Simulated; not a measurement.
## Molecular dynamics of ClH₃Sn

Input file:

```yaml
crystal:
  periodic: [false, false, false]
  atoms:
    - { symbol: Sn, position_ang: [-0.374451, 0.0, 0.395223] }
    - { symbol: H, position_ang: [1.009911, 0.0, 1.612652] }
    - { symbol: Cl, position_ang: [2.38652, 0.0, 0.579407] }
    - { symbol: H, position_ang: [-0.61474, 1.378091, -0.659441] }
    - { symbol: H, position_ang: [-0.61474, -1.378091, -0.659441] }
basis:
  gaussian: { orbitals: def2-mTZVP }
hamiltonian:
  xc: revpbe
  dispersion: d4
md:
  timestep: 0.5
  n_steps: 200
  ensemble: nve
  temperature: 300.0
  initial_velocities: maxwell_boltzmann
  seed: 11770
```

Launched with:

```bash
$ dft run input.yaml --threads 1 --pin off --max-ram 2048MiB --backend cpu --events-out ev --progress --plain --runs-dir out
```

It starts at the highest image of a converged band, a first-order saddle point between two minima.

Output, in part (step lines, the closing report, with atoms numbered from 0):

```
md step     0: t =     0.00 fs  T =   300.0 K  F+E_penalty+E_count = -18401.03025808 eV  E_kin = 0.116334 eV  conserved = -18400.91392408 eV  (26 SCF iters)
[... lines left out ...]
Total energy: -18401.21564884 eV, -676.2322023030 hartree
Atom 0 at    -0.578733     0.000238     0.375590 Å, force    -0.096222     0.263692     0.312790 eV/Å
Atom 1 at     3.852411     0.335059     1.493951 Å, force     0.278123     0.172847     0.385780 eV/Å
Atom 2 at     2.949903    -0.016743     0.641769 Å, force    -0.337909    -0.187122    -0.392758 eV/Å
Atom 3 at    -0.123622     1.538464    -0.558271 Å, force     0.085976    -0.599760    -0.052105 eV/Å
Atom 4 at     0.296105    -1.312684    -0.522978 Å, force     0.070033     0.350343    -0.253706 eV/Å
Dipole moment:     0.219420     0.046975     0.309748 e Å
```

The steps, from the saved trajectory:

```
time (fs)  T (K)  potential energy less start (eV)  conserved less start (meV/atom)
        0    300                             0.000                             0.00
        3    226                             0.029                             0.04
        6    199                             0.039                             0.04
        9    271                             0.011                             0.02
       12    282                             0.007                             0.01
       15    303                            -0.001                             0.07
       18    603                            -0.117                            -0.02
       21    746                            -0.173                            -0.02
       24    717                            -0.161                             0.05
       27    817                            -0.201                            -0.07
       30    706                            -0.157                             0.09
       33    825                            -0.204                            -0.07
       36    786                            -0.188                             0.09
       39   1193                            -0.347                            -0.10
       42   1284                            -0.381                             0.07
       45   1358                            -0.411                            -0.09
       48   1121                            -0.318                             0.07
       51   1170                            -0.338                            -0.10
       54    897                            -0.231                             0.12
       57    925                            -0.243                            -0.06
       60    830                            -0.205                             0.07
       63   1012                            -0.276                            -0.11
       66    809                            -0.197                             0.11
       69    844                            -0.211                            -0.10
       72    575                            -0.106                             0.07
       75    575                            -0.107                            -0.06
       78    452                            -0.058                             0.13
       81    740                            -0.171                            -0.10
       84    726                            -0.165                             0.06
       87    884                            -0.227                            -0.08
       90    759                            -0.177                             0.09
       93    814                            -0.200                            -0.10
       96    573                            -0.105                             0.10
       99    738                            -0.170                            -0.06
```

All steps were run. The conserved energy stayed within 0.13 meV per atom of its start (net change -0.077 meV per atom), so the integration is sound. The kinetic energy rose, since the run started high on the potential surface and went downhill. It ends in pieces (ClH + H2Sn), so much of that is their flight and rotation, not heat. A run of 0.1 ps of so small a system gives no equilibrium averages. The orbitals stay closed-shell, which can raise the energy where a bond breaks towards radicals; this wasn't checked here.

Between its relaxed ends the band would form H2–Cl3 and break Sn1–H2, Sn1–Cl3. These pairs go: H2–Cl3 1.72 → 1.29 Å, Sn1–H2 1.84 → 4.58 Å, Sn1–Cl3 2.77 → 3.54 Å. In the last frame they stand as after the step (other bonds may differ from the relaxed reactants and products). It ends as ClH + H2Sn. Pairs count as bonded within 1.25 times the sum of covalent radii (0.12 Å more for H–H).

Last frame:

```xyz
5
Properties=species:S:1:pos:R:3
Sn -0.579 0.000 0.376
H 3.852 0.335 1.494
Cl 2.950 -0.017 0.642
H -0.124 1.538 -0.558
H 0.296 -1.313 -0.523
```

Time of the run: 3.8 min on 1 thread of Arm Neoverse V2, on a shared host, peak memory 0.11 GiB.
